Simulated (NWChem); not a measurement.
```
                   SMILES  formula  geometry optimised at
-  ----------------------  -------  ---------------------
A             [F][WH4][F]    WH4F2          PBE0/def2-SVP
B            OB(O)O[SiH3]  BSiH5O3          PBE0/def2-SVP
C  [NH2][Hf]([F])([F])[F]  HfNH2F3          PBE0/def2-SVP
D            [SiH3]C(=O)C  C2H6OSi          PBE0/def2-SVP
```

Problem. Rank by dipole moment, lowest first, as NWChem gives it at B3LYP/def2-SVP; def2 core potentials past Kr. Flexible species stand in one conformer each, which need not be the lowest.

Solution. A (0.25 D), D (2.31 D), C (2.59 D), B (3.15 D)
